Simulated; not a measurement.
All-electron atom: Nd+ in [Xe] 4f4 6s1.

Method: scalar-relativistic Kohn-Sham, LDA (Slater exchange, Perdew-Wang correlation), spin-unpolarised, spherical densities, point nucleus; computed with a radial shooting solver on a logarithmic mesh with Libxc functionals.

Energy parts (eV):
| part | energy |
|---|---|
| total | -261688.57 |
| kinetic | 278466.66 |
| electron-nucleus | -635421.86 |
| Hartree | 101119.04 |
| exchange-correlation | -5852.42 |

Orbitals (lengths in bohr, moments of r in powers of bohr; r(max) is where P^2 peaks):
orbital,occ.,eigenvalue (eV),r(max),<r>
1s,2,-43366.45,0.01511,0.02365
2s,2,-7020.293,0.08557,0.1010
2p,6,-6279.297,0.06894,0.08883
3s,2,-1527.188,0.2440,0.2667
3p,6,-1293.490,0.2389,0.2647
3d,10,-968.4886,0.1959,0.2418
4s,2,-308.0110,0.5651,0.6076
4p,6,-231.4185,0.5899,0.6436
4d,10,-122.5344,0.6185,0.7076
5s,2,-46.6244,1.317,1.471
5p,6,-28.1895,1.496,1.725
6s,1,-8.4498,3.510,3.968
4f,4,-7.9167,0.6628,1.105

The highest occupied level is 4f at -7.917 eV. The density falls to 0.001 e/bohr^3 at r = 4.59 bohr. Summed over all electrons, <r^2> = 60.51 bohr^2, which gives a Langevin (diamagnetic) susceptibility term of -47.9 x 10^-6 cm^3/mol. For comparison, the ionisation energy in NIST's Atomic Spectra Database is 10.78 eV (semi-empirical). In exact Kohn-Sham theory the highest level is minus the ionisation energy, but local and semilocal functionals leave it too shallow, through self-interaction and a potential that decays too fast; potentials with the right tail come closer.

Beside tabulated values, note that spin-unpolarised runs miss the spin-polarisation part of the exchange energy of open shells.

Cost: the run behind this took 0.21 s of wall time on one thread (processor not recorded).
